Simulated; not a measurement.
Reactions of `CCC(=O)CC(C)=O`.

Isolated molecules relaxed with PBE0-D4/def2-TZVP; ΔE leaves out vibrations. CCSD(T)/CBS adds triple-zeta CCSD(T) − MP2 to the extrapolated MP2 energy (def2 sets, frozen cores). This one scheme is used for every species, atoms too. DFT in def2-TZVPP. No spin–orbit coupling; open shells (•) take unrestricted orbitals. Spin–orbit coupling would lower the free atoms: a little for C, O. Bonds to Ge, Se are less sure, by a few kJ/mol each and by 10 to 20 or more in all where they break to atoms, as the def2 sets lack core-valence functions. Scalar relativity is left out up to krypton. One conformer a species, not always the lowest.

```csv
reaction,PBE0-D4 (eV),ωB97X-V (eV),CCSD/CBS(def2) (eV),CCSD(T)/CBS(def2) (eV)
`CCC(=O)CC(C)=O` → `CC(=O)CC(C)=O` + `[CH2]` (triplet),4.51,4.65,4.43,4.54
`CCC(=O)CC(C)=O` + `BN` → `BNCC` + `CC(=O)CC=O`,0.64,0.63,0.61,0.63
`CCC(=O)CC(C)=O` → 6 C• + 10 H• + 2 O•,80.20,79.66,78.12,79.41
`CCC(=O)CC(C)=O` + H₂ → `CC(=O)CC(C)=O` + CH₄,-0.69,-0.68,-0.71,-0.67
`CCC(=O)CC(C)=O` + H₂ → `CC(=O)CC=O` + ethane,-0.22,-0.22,-0.28,-0.21
`CCC(=O)CC(C)=O` + propane → `CC(=O)CC(=O)CC(C)C` + CH₄,-0.08,-0.09,-0.10,-0.13
`CCC(=O)CC(C)=O` + CH₃OH → `CCC(=O)OC` + acetone,-0.64,-0.67,-0.60,-0.59
`CCC(=O)CC(C)=O` + `[SH][Ge][Cl]` → `C[S][Ge][Cl]` + `CC(=O)CC(C)=O`,0.09,0.13,0.13,0.10
`CCC(=O)CC(C)=O` + `N=C[SeH]` → `CC[Se]C=N` + `CC(=O)CC=O`,0.32,0.35,0.29,0.28
`CCC(=O)CC(C)=O` + CH₄ → `CCC(=O)CC` + acetaldehyde,0.38,0.36,0.32,0.36
```

Largest T1 diagnostic: 0.015, for `CC(=O)CC=O`.

Wall-clock times of runs on species here (2 to 24 atoms): PBE0-D4/def2-TZVPP single point (20 runs), 0.05 to 7.5 s each on 2 to 5 threads, plus one NVIDIA H100 GPU for 4 of the runs; PBE0-D4/def2-TZVP vibrational analysis (16 runs), 0.15 s to 2.9 min each on 2 to 4 threads, plus one NVIDIA H100 GPU for 2 of the runs. They ran on various AMD EPYC, Arm Neoverse and Intel Xeon processors (where recorded). Some hosts and some GPUs were shared, and the program was a development build.
